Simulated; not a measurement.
C2H3B2Cl. Total charge 0; spin multiplicity 1. The bonds changed during the relaxation, so this is another structure than the one it started from.

Cartesian coordinates in Å:
```
Cl -1.943 -1.139 -1.130
C -1.057 -0.344 0.187
C -0.290 0.813 -0.091
B 1.035 1.137 -0.238
B 0.533 -0.451 0.181
H -1.620 -0.431 1.110
H 2.034 1.732 -0.399
H 1.307 -1.317 0.381
```

Problem. List the harmonic frequencies (cm⁻¹, unscaled) at PBE0-D4/def2-TZVP. (Estimate.)

Solution. The calculation gave: 187, 291, 437, 486, 613, 692, 738, 749, 777, 817, 979, 1045, 1195, 1287, 1646, 2773, 2839, 3180.

Problem. Is this a minimum?

Solution. Yes, all 18 modes are real.

Problem. Give the ideal-gas thermochemistry at 298.15 K and 1 bar (rigid rotor, harmonic oscillator; point group C1, symmetry number 1).

Solution. Zero-point energy 124.0 kJ/mol; H(298) − E = 139.8 kJ/mol; entropy 301.4 J/(mol·K), of which translation 164.1, rotation 107.1, vibration 30.1; G(298) − E = 50.0 kJ/mol.

Problem. And at 400, 500, 600, 800 and 1000 K?

Solution. 
| T (K) | H − E (kJ/mol) | S (J/mol/K) | G − E (kJ/mol) |
| --- | --- | --- | --- |
| 400 | 149.3 | 328.6 | 17.8 |
| 500 | 160.2 | 352.9 | -16.2 |
| 600 | 172.3 | 374.9 | -52.7 |
| 800 | 199.0 | 413.2 | -131.6 |
| 1000 | 228.1 | 445.6 | -217.5 |

Wall times of runs on this molecule (8 atoms): PBE0-D4/def2-TZVP relaxation, 34 s; PBE0-D4/def2-TZVP vibrational analysis, 2 min. They ran on 2 threads of Arm Neoverse V2. The hosts were shared with other jobs. The program was a development build.
